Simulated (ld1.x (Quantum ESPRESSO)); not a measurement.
## Logarithmic derivatives: boron (B), ultrasoft

* Element: boron (B)
* Generator: ld1.x (Quantum ESPRESSO) 7.5
* Type: ultrasoft
* Functional: PBEsol
* Relativity: non-relativistic
* Frozen core: [He]
* Valence charge: 3
* Reference configuration: 2s2 2p1
* Partial waves: 2s (bound): rcut 1.10, rcutus 1.50 bohr; 2s channel at 1.75 Ry: rcut 1.10, rcutus 1.50 bohr; 2p (bound): rcut 3.10, rcutus 3.65 bohr; 2p channel at 2.35 Ry: rcut 3.10, rcutus 3.65 bohr; 3d channel at -0.15 Ry: rcut 2.95, rcutus 3.55 bohr; 3d channel at 1.2 Ry: rcut 2.95, rcutus 3.55 bohr
* Local potential: all-electron potential smoothed inside 3.60 bohr (lloc = -1)
* Core correction: none
* Augmentation charge: built from norm-conserving waves at rcut, not smoothed further

The phase is arctan(r·u′/u) with u = r·R(r), unwrapped; energies in Ry, scanned from -3 to 5 Ry. A pole is an energy at which the radial function vanishes at the test radius. The pseudo phase is shifted by a multiple of π to meet the all-electron one at the reference energy, and phase errors are pseudo minus all-electron; the curves can meet again beyond the range given. Levels narrower than the energy grid can be missing from the lists of poles.

Q: For each channel, where are the poles, and over which energies does the pseudopotential scatter like the atom?

A:

```json
{"channel": "s", "radius (bohr)": "3.94", "reference energy (Ry)": "-0.69", "poles, all-electron": "-0.61, 1.75", "poles, pseudo": "-0.61, 1.75", "unbroken range about the reference energy with phases within 0.05 rad": "below 3.3", "phase error 1 Ry above the reference energy (rad)": "+0.002"}
{"channel": "p", "radius (bohr)": "3.94", "reference energy (Ry)": "-0.26", "poles, all-electron": "-0.13, 1.86", "poles, pseudo": "-0.11", "unbroken range about the reference energy with phases within 0.05 rad": "-0.3 to -0.1", "phase error 1 Ry above the reference energy (rad)": "+1.289"}
{"channel": "d", "radius (bohr)": "3.94", "reference energy (Ry)": "-0.15", "poles, all-electron": "1.31, 4.04", "poles, pseudo": "1.31, 4.31", "unbroken range about the reference energy with phases within 0.05 rad": "below 2.3", "phase error 1 Ry above the reference energy (rad)": "+0.000"}
```

A Bessel basis up to 400 Ry misses an occupied level by 0.28 Ry, so cutoffs and ghosts were not judged. Its overlap operator is not positive definite in a basis up to 400 Ry (lowest eigenvalue s -0.04), so the file is unfit for use: the generalised eigenproblem breaks down once the basis is large enough, and its test numbers describe a broken file.

Phases in the p channel:

```json
{"E (Ry)": "-3.00", "all-electron": "1.422", "pseudo": "1.424"}
{"E (Ry)": "-2.76", "all-electron": "1.415", "pseudo": "1.418"}
{"E (Ry)": "-2.52", "all-electron": "1.407", "pseudo": "1.411"}
{"E (Ry)": "-2.28", "all-electron": "1.399", "pseudo": "1.403"}
{"E (Ry)": "-2.04", "all-electron": "1.388", "pseudo": "1.394"}
{"E (Ry)": "-1.80", "all-electron": "1.375", "pseudo": "1.383"}
{"E (Ry)": "-1.56", "all-electron": "1.359", "pseudo": "1.369"}
{"E (Ry)": "-1.32", "all-electron": "1.337", "pseudo": "1.351"}
{"E (Ry)": "-1.08", "all-electron": "1.306", "pseudo": "1.325"}
{"E (Ry)": "-0.84", "all-electron": "1.256", "pseudo": "1.284"}
{"E (Ry)": "-0.60", "all-electron": "1.146", "pseudo": "1.191"}
{"E (Ry)": "-0.36", "all-electron": "0.406", "pseudo": "0.505"}
{"E (Ry)": "-0.12", "all-electron": "-1.595", "pseudo": "-1.557"}
{"E (Ry)": "0.12", "all-electron": "-1.823", "pseudo": "-1.721"}
{"E (Ry)": "0.36", "all-electron": "-2.024", "pseudo": "-1.796"}
{"E (Ry)": "0.60", "all-electron": "-2.505", "pseudo": "-1.861"}
{"E (Ry)": "0.84", "all-electron": "-3.746", "pseudo": "-1.940"}
{"E (Ry)": "1.08", "all-electron": "-4.346", "pseudo": "-2.052"}
{"E (Ry)": "1.32", "all-electron": "-4.540", "pseudo": "-2.242"}
{"E (Ry)": "1.56", "all-electron": "-4.636", "pseudo": "-2.604"}
{"E (Ry)": "1.80", "all-electron": "-4.699", "pseudo": "-3.240"}
{"E (Ry)": "2.04", "all-electron": "-4.749", "pseudo": "-3.842"}
{"E (Ry)": "2.28", "all-electron": "-4.796", "pseudo": "-4.168"}
{"E (Ry)": "2.52", "all-electron": "-4.852", "pseudo": "-4.338"}
{"E (Ry)": "2.76", "all-electron": "-4.931", "pseudo": "-4.438"}
{"E (Ry)": "3.00", "all-electron": "-5.083", "pseudo": "-4.503"}
{"E (Ry)": "3.24", "all-electron": "-5.557", "pseudo": "-4.548"}
{"E (Ry)": "3.48", "all-electron": "-6.939", "pseudo": "-4.582"}
{"E (Ry)": "3.72", "all-electron": "-7.483", "pseudo": "-4.609"}
{"E (Ry)": "3.96", "all-electron": "-7.645", "pseudo": "-4.630"}
{"E (Ry)": "4.20", "all-electron": "-7.722", "pseudo": "-4.648"}
{"E (Ry)": "4.44", "all-electron": "-7.769", "pseudo": "-4.663"}
{"E (Ry)": "4.68", "all-electron": "-7.801", "pseudo": "-4.676"}
{"E (Ry)": "4.92", "all-electron": "-7.827", "pseudo": "-4.688"}
```

The calculation behind this took 2.9 s on one thread (processor not recorded).
